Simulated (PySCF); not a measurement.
Substituent effects on chemical shifts

Parent skeleton `[O:1]=[C:2]=[C:3]([CH:4]=[O:5])[S:6][SiH3:7]`; one hydrogen on atom 7 is replaced by X. Hydrogens on one atom are averaged.

How the numbers were obtained: geometry: GFN2-xTB, PBE0/pcSseg-1 with gauge-including orbitals, in PySCF 2.14 (non-relativistic Hamiltonian, gas phase, rapidly exchanging positions averaged, one conformer).

Chemical shifts δ = σref − σ; ¹⁷O against H2O; TMS for ¹³C, ²⁹Si, ¹H; CS2 for ³³S, all at this level.

Parent (X = H): O1 411.6, C2 199.6, C3 50.3, C4 187.0, O5 561.8, S6 -162.6, Si7 -61.1, H(C4) 9.52, H(Si7) 5.32 ppm. Effects are Δδ = δ(X) − δ(H), positive for deshielding.

Question: Give Δδ (ppm) for X = vinyl, CH3, CH2SiH3, SSiH3, ethynyl, COCH3, isopropenyl, OCH3, CHO.

Answer: 
```tsv
X	SMILES	O1	C2	C3	C4	O5	S6	Si7	H(C4)	H(Si7)
vinyl	C=C[SiH2]SC(=C=O)C=O	+3.6	+2.4	-0.2	-2.1	+21.8	+26.5	+21.7	+0.01	+0.18
CH3	C[SiH2]SC(=C=O)C=O	+0.8	+0.9	+0.2	-1.3	+9.2	+33.8	+29.0	+0.10	-0.09
CH2SiH3	O=C=C(C=O)S[SiH2]C[SiH3]	-1.3	-0.2	+0.4	-0.9	+3.1	+40.9	+25.6	+0.07	-0.16
SSiH3	O=C=C(C=O)S[SiH2]S[SiH3]	-2.5	-3.0	+0.8	-1.2	-6.0	+55.8	+26.1	-0.13	+0.36
ethynyl	C#C[SiH2]SC(=C=O)C=O	+1.2	+0.7	+0.0	-1.8	+17.6	+31.1	+0.2	+0.10	+0.16
COCH3	CC(=O)[SiH2]SC(=C=O)C=O	-43.4	-13.6	-11.9	+4.6	+86.7	+22.1	+11.0	-0.11	-0.64
isopropenyl	C=C(C)[SiH2]SC(=C=O)C=O	+2.4	+1.7	-0.1	-2.5	+20.0	+24.9	+23.1	+0.02	+0.14
OCH3	CO[SiH2]SC(=C=O)C=O	-6.7	-0.1	+1.3	-1.6	+41.9	+47.3	+44.7	+0.34	+0.35
CHO	O=C=C(C=O)S[SiH2]C=O	-2.8	-3.3	+1.9	-0.2	-14.0	+4.4	-3.4	-0.14	+0.12
```

Question: Which position responds most, and to which substituents?

Answer: O5: from -14.0 ppm with CHO to +86.7 ppm with COCH3.

Unscaled 17O shifts of doubly bonded oxygen tend to come out too high, by tens of ppm or more. Experimental scales use liquid or dissolved standards, which lie at an offset from isolated H2O (liquid H2O: subtract about 36 ppm).

Cost: 10 timed runs behind this (PBE0/pcSseg-1 NMR shielding; inputs of 11 to 18 atoms) took 21 to 74 s of wall time each (median 55 s), on one thread of Arm Neoverse N1 or Arm Neoverse V1. The hosts were shared, so the times are rough.
